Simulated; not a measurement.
Results of a calculation; reference values are marked as such.
Effect of the nuclear size on neutral radium, [Rn] 7s2. Level of theory: Dirac Kohn-Sham, exchange-only LDA, spin-unpolarised, spherical densities, finite nucleus; Fermi nuclear charge, rms radius 5.7211 fm (a radial shooting solver on a logarithmic mesh with Libxc functionals). The rms radius is varied about that value; shifts are against it.

rms radius (fm)	total energy shift (eV)	density at nucleus (e/bohr^3)	1s1/2 shift (meV)	2s1/2 shift (meV)	5p1/2 shift (meV)	6s1/2 shift (meV)	6p1/2 shift (meV)	7s1/2 shift (meV)	7p1/2 (empty) shift (meV)
5.149	-46.2	4.659e+06	-18100	-2920	0.436	-6.46	1.04	-0.298	0.298
5.3836	-27.6	4.554e+06	-10800	-1740	0.259	-3.85	0.619	-0.177	0.178
5.7211	0	4.415e+06	0.000	0.000	0.000	0.000	0.000	0.000	0.000
5.9156	16.3	4.341e+06	6370	1030	-0.151	2.27	-0.365	0.105	-0.105
6.6708	81.9	4.082e+06	32100	5180	-0.744	11.4	-1.84	0.526	-0.527

Slopes of the eigenvalues against <r^2> in GHz/fm^2, as finite differences over the two radii next to the reference (eigenvalue slopes, not the field-shift constants of lines): 1s1/2 691000, 2s1/2 112000, 5p1/2 -16.5, 6s1/2 246, 6p1/2 -39.6, 7s1/2 11.3, 7p1/2 (empty) -11.4.

Timing: 5 timed runs behind this took 0.17 to 0.18 s of wall time each (median 0.18 s), on one thread of Intel Xeon Platinum 8375C. The hosts were shared with other jobs.
